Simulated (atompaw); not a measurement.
## Si (Z = 14): PAW (atompaw) pseudisation with PBEsol, scalar-relativistic reference atom.

silicon, PAW, made with atompaw 4.2.0.5 (PBEsol, scalar-relativistic). Core [Ne], reference 3s2 3p0.5 (charge +1.5). Waves: 3s (bound): rc 0.80 bohr; 3s channel at 2.35 Ry: rc 1.35 bohr; 3p (bound): rc 1.35 bohr; 3p channel at -0.8 Ry: rc 1.35 bohr. Local part: bessel scheme, radius 1.25 bohr. Core correction: smooth core density matched at 0.75 bohr. Augmentation charge: sinc compensation charge, radius 1.35 bohr; PAW radius 1.35 bohr; waves and projectors: custom polynom2 7 10 vanderbiltortho.

Question: Does this generation succeed?

Answer: No. atompaw 4.2.0.5 stopped with "atompaw: The overlap operator has at least one negative eigenvalue!": the overlap operator built from these waves and projectors is not positive definite.

Cost: the atompaw run behind this lasted 0.37 s of wall time on one thread (processor not recorded).
